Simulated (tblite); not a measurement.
Record of a relaxation.

Compound: C7H14FP.
Atom-mapped SMILES: `[CH3:1][C:2]([CH3:3])([CH3:4])[C@@H:5]1[PH:6][CH2:7][C@@H:8]1[F:9]` (hydrogens: H10, H11, H12 on C1; H13, H14, H15 on C3; H16, H17, H18 on C4; H19 on C5; H20 on P6; H21, H22 on C7; H23 on C8)

Computed with GFN2-xTB (tblite), gas phase: L-BFGS steps from a force-field or distance-geometry start until the largest atomic force falls under 0.01 eV/Å. 6 of its 91 geometries are shown.

Step 0: E = -797.9106 eV, largest atomic force 3.285 eV/Å
```
atom  x, y, z in Å  |  force x, y, z in eV/Å
C1     -1.492   -1.184    0.842   -1.693  -1.099   0.844
C2     -0.756   -0.157    0.061   -1.257   1.070  -1.153
C3     -0.642   -0.642   -1.360   -0.355  -0.942  -1.389
C4     -1.711    1.048   -0.032   -0.995   0.415   0.454
C5      0.477    0.383    0.671   -0.053   2.086   2.537
P6      1.310    1.652   -0.415   -1.178   1.476  -2.440
C7      2.293    0.089   -0.612    2.482   0.486   0.531
C8      1.757   -0.327    0.741    1.929  -0.914   0.295
F9      1.757   -1.683    0.991   -0.068  -0.098   0.123
H10    -2.067   -0.663    1.654    0.844  -0.929  -0.215
H11    -2.278   -1.605    0.160    0.567   0.181   0.670
H12    -0.906   -2.039    1.199   -0.040   0.485   0.099
H13    -0.201    0.095   -2.043    0.156  -0.181   0.315
H14    -0.110   -1.605   -1.423   -0.053   0.383  -0.045
H15    -1.679   -0.823   -1.766    0.965   0.068   0.422
H16    -1.856    1.347   -1.070    0.088   0.266   0.228
H17    -1.316    1.899    0.559   -0.541  -0.373  -0.413
H18    -2.711    0.734    0.362    0.738   0.678  -0.350
H19     0.257    0.889    1.659   -0.340  -0.780  -0.464
H20     2.014    2.706    0.347    0.096  -1.482   0.403
H21     2.037   -0.545   -1.467   -0.036   0.398   0.288
H22     3.403    0.290   -0.571   -0.780  -0.489  -0.405
H23     2.413    0.167    1.521   -0.475  -0.707  -0.335
```

Step 18: E = -799.2190 eV, largest atomic force 0.313 eV/Å
```
atom  x, y, z in Å  |  force x, y, z in eV/Å
C1     -1.470   -1.179    0.909    0.065   0.037   0.031
C2     -0.880   -0.075    0.021    0.131  -0.040   0.047
C3     -0.636   -0.660   -1.369    0.007   0.000   0.023
C4     -1.837    1.130   -0.077    0.032  -0.066  -0.006
C5      0.426    0.478    0.622    0.066  -0.008   0.008
P6      1.289    1.685   -0.555   -0.011   0.092  -0.037
C7      2.377    0.158   -0.598   -0.011   0.086  -0.065
C8      1.738   -0.332    0.691    0.046  -0.072   0.053
F9      1.668   -1.699    0.799   -0.227  -0.193  -0.095
H10    -1.857   -0.783    1.843    0.019   0.092   0.052
H11    -2.282   -1.679    0.384   -0.026   0.046   0.021
H12    -0.715   -1.923    1.144    0.027  -0.022  -0.015
H13    -0.126    0.071   -1.996    0.004  -0.013  -0.058
H14    -0.039   -1.565   -1.298    0.043  -0.008  -0.028
H15    -1.579   -0.914   -1.845   -0.077  -0.011   0.005
H16    -1.879    1.498   -1.098   -0.030   0.020  -0.006
H17    -1.487    1.947    0.553   -0.072   0.003   0.014
H18    -2.838    0.867    0.246   -0.063  -0.053  -0.080
H19     0.187    0.919    1.593   -0.047  -0.023   0.053
H20     2.042    2.269    0.488   -0.022   0.032  -0.061
H21     2.137   -0.514   -1.419   -0.043   0.089  -0.116
H22     3.446    0.347   -0.599    0.106  -0.080   0.121
H23     2.310   -0.018    1.567    0.082   0.091   0.139
```

Step 36: E = -799.3224 eV, largest atomic force 0.111 eV/Å
```
atom  x, y, z in Å  |  force x, y, z in eV/Å
C1     -1.412   -1.098    0.993    0.012  -0.028   0.020
C2     -0.860   -0.057    0.014   -0.047   0.008   0.021
C3     -0.641   -0.685   -1.362    0.021  -0.016   0.037
C4     -1.881    1.080   -0.132   -0.025   0.076   0.028
C5      0.446    0.515    0.593   -0.080  -0.001  -0.026
P6      1.355    1.739   -0.534   -0.029   0.028   0.011
C7      2.424    0.199   -0.565    0.024   0.046  -0.048
C8      1.699   -0.386    0.638   -0.063  -0.023  -0.020
F9      1.490   -1.741    0.518    0.011  -0.083   0.067
H10    -1.630   -0.639    1.954   -0.039   0.020   0.001
H11    -2.326   -1.536    0.598   -0.017   0.016   0.005
H12    -0.698   -1.898    1.152    0.019  -0.059   0.005
H13    -0.179    0.046   -2.028   -0.019  -0.024  -0.020
H14    -0.004   -1.560   -1.292    0.023  -0.059  -0.031
H15    -1.593   -0.991   -1.790    0.002   0.027   0.018
H16    -1.792    1.557   -1.105    0.066   0.048   0.010
H17    -1.739    1.841    0.630    0.024   0.033   0.082
H18    -2.894    0.698   -0.031    0.015  -0.030  -0.079
H19     0.219    0.944    1.574   -0.021  -0.028   0.003
H20     2.061    2.327    0.537   -0.031  -0.024  -0.031
H21     2.207   -0.386   -1.458    0.020  -0.028  -0.048
H22     3.499    0.323   -0.478    0.097   0.043   0.034
H23     2.243   -0.265    1.582    0.036   0.057  -0.039
```

Step 54: E = -799.3800 eV, largest atomic force 0.075 eV/Å
```
atom  x, y, z in Å  |  force x, y, z in eV/Å
C1     -1.450   -1.076    1.044    0.030   0.017  -0.041
C2     -0.874   -0.087    0.025    0.026   0.047  -0.034
C3     -0.686   -0.748   -1.341    0.001  -0.006   0.005
C4     -1.845    1.088   -0.136   -0.005   0.009  -0.001
C5      0.449    0.479    0.570    0.005   0.062  -0.019
P6      1.312    1.727   -0.568    0.057  -0.001   0.008
C7      2.461    0.241   -0.587   -0.025  -0.020   0.022
C8      1.722   -0.396    0.588   -0.027  -0.008   0.028
F9      1.532   -1.752    0.461    0.006  -0.032  -0.039
H10    -1.592   -0.584    2.004    0.003  -0.019   0.013
H11    -2.416   -1.446    0.709    0.010  -0.021  -0.042
H12    -0.784   -1.923    1.183    0.001  -0.005  -0.011
H13    -0.249   -0.033   -2.041    0.029  -0.018   0.038
H14    -0.047   -1.622   -1.273    0.017   0.010   0.002
H15    -1.646   -1.064   -1.745   -0.022   0.011   0.045
H16    -1.481    1.785   -0.889    0.046   0.005   0.007
H17    -1.962    1.628    0.800   -0.004   0.005   0.045
H18    -2.822    0.732   -0.449   -0.019  -0.032  -0.005
H19     0.240    0.902    1.558    0.009  -0.014  -0.004
H20     1.994    2.354    0.498   -0.046  -0.016  -0.043
H21     2.343   -0.339   -1.502   -0.046  -0.019  -0.003
H22     3.521    0.437   -0.426   -0.032  -0.001  -0.029
H23     2.274   -0.278    1.528   -0.014   0.044   0.059
```

Step 72: E = -799.3911 eV, largest atomic force 0.050 eV/Å
```
atom  x, y, z in Å  |  force x, y, z in eV/Å
C1     -1.438   -1.097    1.020    0.005   0.020  -0.010
C2     -0.865   -0.075    0.032    0.008   0.006  -0.016
C3     -0.673   -0.732   -1.335    0.009   0.000  -0.011
C4     -1.842    1.095   -0.117    0.008  -0.016   0.014
C5      0.449    0.503    0.579    0.003  -0.008  -0.001
P6      1.314    1.716   -0.597   -0.033  -0.006   0.032
C7      2.435    0.212   -0.595    0.001   0.005  -0.003
C8      1.718   -0.376    0.618    0.004  -0.004  -0.014
F9      1.519   -1.736    0.533    0.027  -0.008   0.003
H10    -1.621   -0.635    1.988    0.008  -0.004  -0.001
H11    -2.381   -1.486    0.641    0.006   0.006   0.014
H12    -0.756   -1.931    1.155   -0.009   0.016   0.005
H13    -0.218   -0.025   -2.030    0.008   0.007   0.004
H14    -0.047   -1.616   -1.259    0.017   0.008  -0.013
H15    -1.636   -1.034   -1.741    0.005   0.006   0.011
H16    -1.448    1.826   -0.822   -0.001  -0.005  -0.007
H17    -1.997    1.591    0.838   -0.027   0.005   0.025
H18    -2.802    0.742   -0.485   -0.023   0.001  -0.003
H19     0.237    0.949    1.556   -0.010  -0.016  -0.007
H20     1.996    2.359    0.456    0.030  -0.007  -0.027
H21     2.265   -0.394   -1.486    0.006  -0.002   0.008
H22     3.502    0.395   -0.484    0.003  -0.027  -0.002
H23     2.285   -0.226    1.545   -0.045   0.022   0.003
```

Step 90: E = -799.3940 eV, largest atomic force 0.010 eV/Å
```
atom  x, y, z in Å  |  force x, y, z in eV/Å
C1     -1.430   -1.097    1.015    0.000   0.000   0.001
C2     -0.865   -0.070    0.029    0.002  -0.001   0.002
C3     -0.663   -0.714   -1.342    0.002   0.000   0.000
C4     -1.855    1.090   -0.110    0.000  -0.007   0.001
C5      0.447    0.509    0.579   -0.001   0.007   0.001
P6      1.319    1.708   -0.603   -0.001  -0.005  -0.005
C7      2.426    0.192   -0.599    0.000  -0.004  -0.004
C8      1.714   -0.371    0.627   -0.002   0.004   0.000
F9      1.523   -1.734    0.575    0.007   0.002  -0.001
H10    -1.610   -0.637    1.985    0.003  -0.001   0.006
H11    -2.373   -1.490    0.643   -0.003   0.002  -0.004
H12    -0.743   -1.928    1.149   -0.003  -0.004  -0.003
H13    -0.214    0.005   -2.028   -0.005   0.001  -0.006
H14    -0.025   -1.591   -1.271    0.004   0.000  -0.006
H15    -1.621   -1.024   -1.754    0.001  -0.003   0.005
H16    -1.461    1.843   -0.792    0.003  -0.004   0.006
H17    -2.039    1.560    0.854    0.004   0.004  -0.001
H18    -2.803    0.731   -0.503   -0.007   0.003  -0.003
H19     0.229    0.957    1.553   -0.003   0.009   0.004
H20     2.027    2.347    0.434    0.000   0.000   0.006
H21     2.239   -0.423   -1.479    0.000  -0.003  -0.007
H22     3.497    0.358   -0.502    0.001  -0.002   0.005
H23     2.278   -0.194    1.551   -0.003  -0.001   0.003
```

Q: Summarise the path.

A: The energy falls by 1.4834 eV from step 0 to step 90; nine tenths of that is first reached at step 21. It falls at every step. The largest force goes from 3.285 to 0.010 eV/Å. Among the bonds C5–C8 changes most, from 1.466 to 1.543 Å; the atoms move by 0.389 Å rms after alignment.

Q: Follow the three bonds and two angles with the largest change from start to end.

A: 
| step | E above end (eV) | largest force (eV/Å) | C5–C8 (Å) | P6–H20 (Å) | C2–C5 (Å) | C5–P6–H20 (°) | C7–P6–H20 (°) |
| --- | --- | --- | --- | --- | --- | --- | --- |
| 0 | 1.4834 | 3.285 | 1.466 | 1.479 | 1.477 | 113.4 | 113.7 |
| 4 | 0.5192 | 1.011 | 1.540 | 1.457 | 1.565 | 98.8 | 99.7 |
| 8 | 0.3264 | 0.434 | 1.533 | 1.390 | 1.542 | 96.7 | 96.0 |
| 12 | 0.2391 | 0.409 | 1.547 | 1.420 | 1.551 | 93.7 | 92.9 |
| 16 | 0.1886 | 0.211 | 1.544 | 1.403 | 1.540 | 92.8 | 93.0 |
| 20 | 0.1525 | 0.332 | 1.542 | 1.426 | 1.540 | 92.7 | 92.1 |
| 23 | 0.1226 | 0.173 | 1.539 | 1.405 | 1.536 | 93.0 | 93.0 |
| 27 | 0.1050 | 0.163 | 1.538 | 1.409 | 1.535 | 93.1 | 93.5 |
| 31 | 0.0852 | 0.126 | 1.545 | 1.414 | 1.537 | 94.2 | 94.4 |
| 35 | 0.0747 | 0.126 | 1.543 | 1.409 | 1.539 | 93.6 | 94.2 |
| 39 | 0.0621 | 0.150 | 1.547 | 1.410 | 1.536 | 92.8 | 93.4 |
| 43 | 0.0451 | 0.186 | 1.543 | 1.402 | 1.533 | 92.3 | 93.0 |
| 47 | 0.0269 | 0.102 | 1.545 | 1.412 | 1.534 | 92.3 | 93.7 |
| 51 | 0.0182 | 0.089 | 1.546 | 1.406 | 1.538 | 92.8 | 93.6 |
| 55 | 0.0122 | 0.092 | 1.545 | 1.411 | 1.538 | 93.5 | 93.7 |
| 59 | 0.0080 | 0.049 | 1.544 | 1.407 | 1.537 | 93.6 | 94.0 |
| 63 | 0.0063 | 0.033 | 1.544 | 1.409 | 1.536 | 93.6 | 94.3 |
| 67 | 0.0052 | 0.035 | 1.543 | 1.408 | 1.535 | 93.3 | 94.2 |
| 70 | 0.0039 | 0.050 | 1.543 | 1.410 | 1.536 | 93.0 | 94.4 |
| 74 | 0.0021 | 0.050 | 1.544 | 1.407 | 1.537 | 92.8 | 94.2 |
| 78 | 0.0008 | 0.057 | 1.543 | 1.410 | 1.536 | 93.2 | 93.8 |
| 82 | 0.0003 | 0.014 | 1.544 | 1.408 | 1.537 | 93.3 | 93.8 |
| 86 | 0.0001 | 0.012 | 1.544 | 1.409 | 1.536 | 93.4 | 93.9 |
| 90 | 0.0000 | 0.010 | 1.543 | 1.408 | 1.536 | 93.4 | 93.9 |
